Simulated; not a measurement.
Stretching the Sn1–H3 bond in H5NSn (SMILES [NH2][SnH3]) (multiplicity 1 held, fragments rigid). Energies count from the point at 1.709 Å.
Geometry at that point (charge 0, multiplicity 1):
```xyz
7

Sn    -0.2822     0.0278     0.0238
N      1.7430    -0.1435    -0.2375
H     -0.9860    -1.0254    -1.1231
H     -0.6513     1.6659    -0.2925
H     -0.8107    -0.3950     1.6067
H      2.0810    -1.0886    -0.0975
H      2.2736     0.4597     0.3804
```

```json
[
 {"level": "R-HF/def2-SVP", "energy at R = 5.468 Å (kcal/mol)": "160.98", "cost": "-"},
 {"level": "U-HF/def2-SVP", "energy at R = 5.468 Å (kcal/mol)": "60.99", "cost": "-"},
 {"level": "R-MP2/def2-SVP", "energy at R = 5.468 Å (kcal/mol)": "102.13", "cost": "-"},
 {"level": "U-MP2/def2-SVP", "energy at R = 5.468 Å (kcal/mol)": "73.33", "cost": "-"},
 {"level": "R-SCS-MP2/def2-SVP", "energy at R = 5.468 Å (kcal/mol)": "91.71", "cost": "-"},
 {"level": "U-SCS-MP2/def2-SVP", "energy at R = 5.468 Å (kcal/mol)": "75.71", "cost": "-"},
 {"level": "R-CCSD/def2-SVP", "energy at R = 5.468 Å (kcal/mol)": "84.98", "cost": "-"},
 {"level": "U-CCSD/def2-SVP", "energy at R = 5.468 Å (kcal/mol)": "76.30", "cost": "-"},
 {"level": "R-CCSD(T)/def2-SVP", "energy at R = 5.468 Å (kcal/mol)": "68.28", "cost": "-"},
 {"level": "U-CCSD(T)/def2-SVP", "energy at R = 5.468 Å (kcal/mol)": "76.35", "cost": "-"},
 {"level": "R-CCSDT/def2-SVP", "energy at R = 5.468 Å (kcal/mol)": "77.12", "cost": "-"},
 {"level": "R-CCSDT(Q)/def2-SVP", "energy at R = 5.468 Å (kcal/mol)": "76.01", "cost": "-"},
 {"level": "CASSCF(2,2)/def2-SVP", "energy at R = 5.468 Å (kcal/mol)": "71.11", "cost": "-"},
 {"level": "SC-NEVPT2 on CASSCF(2,2)/def2-SVP", "energy at R = 5.468 Å (kcal/mol)": "74.12", "cost": "×1"},
 {"level": "FIC-NEVPT4(SD) on CASSCF(2,2)/def2-SVP", "energy at R = 5.468 Å (kcal/mol)": "76.38", "cost": "×1"},
 {"level": "FIC-MRCISD on CASSCF(2,2)/def2-SVP", "energy at R = 5.468 Å (kcal/mol)": "76.26", "cost": "-"},
 {"level": "FIC-MRCISD+Q on CASSCF(2,2)/def2-SVP", "energy at R = 5.468 Å (kcal/mol)": "76.82", "cost": "×1"}
]
```

The rows run from 60.99 (U-HF/def2-SVP) to 160.98 kcal/mol (R-HF/def2-SVP). In def2-SVP the value moves R-HF 160.98, R-MP2 102.13, R-CCSD 84.98, R-CCSD(T) 68.28, a shift of -92.70 from R-HF to R-CCSD(T). At this length R-CCSD ends too high and R-CCSD(T) falls too low, against 76.35 kcal/mol from U-CCSD(T) and 76.26 from FIC-MRCISD: this is a failure of these methods on a closed-shell reference as the bond breaks, and neither value is the bond's true energy.

Restricted levels (R-, RO-) in cc, def2 and unpolarised 6-31G sets keep to the state of the molecule at rest. Unrestricted levels (U-) break spin symmetry where that is lower. Active spaces are followed from a long bond inwards. Curves can end on different states.

Frozen-core correlation. Filled d and f shells under p-block atoms count as core.

Doubts at one or more of the structures used: a restricted determinant that unrestricted orbitals would lower (R-HF/def2-SVP, R-MP2/def2-SVP, R-SCS-MP2/def2-SVP, R-CCSD/def2-SVP, R-CCSD(T)/def2-SVP, R-CCSDT/def2-SVP, R-CCSDT(Q)/def2-SVP); a spin-contaminated determinant (U-HF/def2-SVP, U-MP2/def2-SVP, U-SCS-MP2/def2-SVP, U-CCSD/def2-SVP, U-CCSD(T)/def2-SVP); other coupled-cluster roots lie near (R-CCSD/def2-SVP, R-CCSD(T)/def2-SVP, R-CCSDT/def2-SVP, R-CCSDT(Q)/def2-SVP); T1 above 0.05 (R-CCSD/def2-SVP, R-CCSD(T)/def2-SVP, R-CCSDT/def2-SVP, R-CCSDT(Q)/def2-SVP).

Run with an electronic-structure code. Each number belongs to the level named beside it. In def2 rows elements past Kr take small-core potentials, without spin–orbit coupling.

Costs are rough ratios of core time to FIC-NEVPT4(SD) on CASSCF(2,2)/def2-SVP (about 2.7 s over the structures, on one shared machine); a dash marks a level with no comparable run of its own.
